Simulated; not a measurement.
Reactions of `C[SiH](S)O[SiH3]`.

Program: an electronic-structure code. Geometries: PBE0-D4/def2-TZVP. ΔE: electronic, gas phase. CCSD(T)/CBS adds triple-zeta CCSD(T) − MP2 to the extrapolated MP2 energy (def2 sets, frozen cores). This one scheme is used for every species. For As outer-core shells are correlated without core-valence functions, which leaves a few kJ/mol of doubt a bond. Scalar relativity is left out up to krypton. Each species was taken in one conformer, which may not be the lowest.

```
                                                                            reaction  HF/CBS(def2) (kcal/mol)
                         `C[SiH](S)O[SiH3]` + `BOCC` → `BOC(C)[SiH3]` + `C[SiH](O)S`                     36.4
                                 `C[SiH](S)O[SiH3]` + NH₃ → `C[SiH](N)S` + `O[SiH3]`                     17.5
                     `C[SiH](S)O[SiH3]` + `C[AsH]C` → `C[As](C)C` + `[SiH3]O[SiH2]S`                      7.1
`C[SiH](S)O[SiH3]` + `[OH][Al]([OH])[SH]` → `[OH][Al]([SH])[O][SiH3]` + `C[SiH](O)S`                     -3.6
                `C[SiH](S)O[SiH3]` + `C[SiH](N)N` → `CN[SiH](C)N` + `[SiH3]O[SiH2]S`                     19.8
                     `C[SiH](S)O[SiH3]` + `N[SiH3]` → `C[SiH](S)N[SiH3]` + `O[SiH3]`                     15.9
                                `C[SiH](S)O[SiH3]` + HCl → `C[SiH](S)Cl` + `O[SiH3]`                      6.4
             `C[SiH](S)O[SiH3]` + `O[CH2][ZnH]` → `[SiH3]O[CH2][ZnH]` + `C[SiH](O)S`                      1.9
                             `C[SiH](S)O[SiH3]` + `CCl` → `C[SiH](S)CCl` + `O[SiH3]`                     36.0
                       `C[SiH](S)O[SiH3]` + `BB(C)C` → `BB(C)C[SiH3]` + `C[SiH](O)S`                     28.2
```

(1) Give the CCSD(T)/CBS values in the same order. (Best estimate.)

Largest T1 diagnostic: 0.014, for `O[CH2][ZnH]`.

## Answers

(1) The program gave: 29.9, 16.6, 6.9, -1.8, 22.3, 12.5, 4.8, 1.7, 30.0, 21.9 kcal/mol.

Wall times of runs on species here (2 to 15 atoms): PBE0-D4/def2-TZVP relaxation (24 runs), 0.65 s to 6.5 min each on 2 to 4 threads, plus one NVIDIA H100 GPU for one of the runs; PBE0-D4/def2-TZVP vibrational analysis (16 runs), 1.5 s to 3.1 min each on 2 to 4 threads. They ran on various AMD EPYC, Arm Neoverse and Intel Xeon processors (where recorded). Some hosts and some GPUs were shared, and the program was a development build.
